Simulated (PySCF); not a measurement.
Al2Br4Cl2, singlet, geometry from GFN2-xTB (such geometries of metal compounds can be far from the true shape). Base run: PySCF with DF-PBE0/3-21G.

Input for PySCF:
```python
from pyscf import gto, scf, dft

mol = gto.M(
    atom='''
Al    1.575955    0.005173    0.008048
Al   -1.575955   -0.005173   -0.008048
Cl   -0.005018    1.560101   -0.020192
Br    2.609330   -0.000764    2.001339
Br    2.629573    0.017962   -1.974586
Cl    0.005018   -1.560101    0.020192
Br   -2.629798    0.052145    1.973678
Br   -2.609105   -0.069343   -2.000432
''',
    basis='3-21g',
    charge=0,
    spin=0,
    verbose=4,
)

mf = dft.RKS(mol)
mf.xc = 'pbe0'
mf = mf.density_fit(auxbasis='def2-universal-jkfit')
mf.kernel()
```

Variants of this job, named by their change:

| change | ΔE vs base (eV) | <S^2> | SCF cycles | outcome |
|---|---|---|---|---|
| base | 0.00 | 0.000 | 8 | converged |
| charge = -1; multiplicity = 2; reference = restricted open-shell | 0.00 | 0.750 | 8 | converged |
| charge = 1; multiplicity = 4 | - | - | 50 | not converged |
| charge = 2; multiplicity = 1 | 25.67 | 0.000 | 15 | converged |
| charge = 0; multiplicity = 5 | - | - | 50 | not converged |
| charge = 0; multiplicity = 3 | - | - | 16 | not converged |
| charge = 1; multiplicity = 2 | 10.43 | 0.753 | 14 | converged |
| reference = unrestricted | 0.00 | 0.000 | 9 | converged |
| charge = -1; multiplicity = 2 | -0.01 | 0.751 | 9 | converged |
| charge = 1; multiplicity = 2; reference = restricted open-shell | 10.44 | 0.750 | 12 | converged |

Open shells are given as the SCF converged; they aren't shown to be the lowest states, and a large step between rows can be another state.

All states are at the same geometry, so the differences are vertical. Another spin state of an ion may lie lower. Anions depend strongly on diffuse functions, and one that lies above the neutral species isn't bound at this level. A row whose <S^2> is well above S(S+1) is a mixture of spin states.
